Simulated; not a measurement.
The gradient vanishes at this geometry of LaCl2 (point group C2v).

```xyz
3

La     0.3585     0.3671     0.7960
Cl     1.5132     0.5622    -1.5043
Cl    -1.8717    -0.9294     0.7082
```
Charge 0, spin multiplicity 2.

### Question
Minimum or saddle, according to PBE/def2-TZVP with def2 ECPs, unrestricted?

### Answer
Minimum. Vibrational wavenumbers (cm⁻¹): 66, 320, 322. At this point <S²> = 0.75. Spin–orbit coupling is left out, which matters for heavy atoms. The multiplicity was held at 2, as expected for La(II) with one electron outside closed shells; other spin states were not compared.
